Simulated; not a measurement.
`Cl[SiH2]B1CN1` + H₂Se → `Cl[SiH2][SeH]` + `B1CN1` at 298.15 K and 1 bar (cleavage of the Si–B bond).

Gas-phase electronic energies from the program, PBE0-D4/def2-TZVP geometries. CBS: MP2 limit from def2 TZ/QZ plus the TZ coupled-cluster correction, frozen cores. This one scheme is used for every species. For Se outer-core shells are correlated without core-valence functions, which leaves a few kJ/mol of doubt a bond. Scalar relativity is left out up to krypton. Each species was taken in one conformer, which may not be the lowest.

```tsv
species	CCSD(T)/CBS energy (Eh)	H − E (kJ/mol)	S (J/(mol·K))
`Cl[SiH2]B1CN1`	-869.43207	191.4	356.6
H₂Se	-2401.89790	45.8	219.1
`Cl[SiH2][SeH]`	-3151.43476	86.9	325.8
`B1CN1`	-119.91915	153.4	254.8
```

H − E and S are ideal-gas, rigid-rotor, harmonic terms from PBE0-D4/def2-TZVP, for one conformer and one mirror image of each species. 1 Eh = 2625.50 kJ/mol, R = 8.31446 J/(mol·K).

Q: By hand: ΔE, ΔH, ΔS and ΔG.

A: ΔE = (-3151.43476) + (-119.91915) − (-869.43207) − (-2401.89790) = -0.02394 Eh = -62.9 kJ/mol. Δ(H − E) = 86.9 + 153.4 − 191.4 − 45.8 = 3.1, so ΔH = -59.8 kJ/mol. ΔS = 325.8 + 254.8 − 356.6 − 219.1 = 4.9 J/(mol·K). ΔG = -59.8 − 298.15 × (4.9)/1000 = -61.3 kJ/mol.

Q: By hand: the equilibrium constant, and the temperature at which ΔG would vanish if ΔH and ΔS stayed fixed.

A: log₁₀ K = −ΔG/(RT ln 10) = 10.7. ΔH and −TΔS have one sign here, so there is no such temperature. One of them is within its doubt of zero, so this could turn.

The number of gas molecules stays the same, so ΔS is small and ΔH decides. A doubt of 5 kJ/mol in ΔE shifts log₁₀ K by 0.9 here. Other conformers and mirror images would add mixing entropy, several J/(mol·K) or more a flexible species. Modes under 60 cm⁻¹, often nearly free rotors, make the harmonic entropy too high. These are equilibria of isolated gas molecules and say nothing of rates. Largest T1 diagnostic: 0.013 (customary marks: 0.02 for closed shells, 0.045 for open ones).

Wall-clock times of runs on species here (3 to 10 atoms): PBE0-D4/def2-TZVP relaxation (4 runs), 3.7 to 24 s each; PBE0-D4/def2-TZVP vibrational analysis (4 runs), 4.5 s to 2.3 min each. They ran on 2 to 4 threads of various AMD EPYC, Arm Neoverse and Intel Xeon processors (where recorded). Some hosts were shared, and the program was a development build.
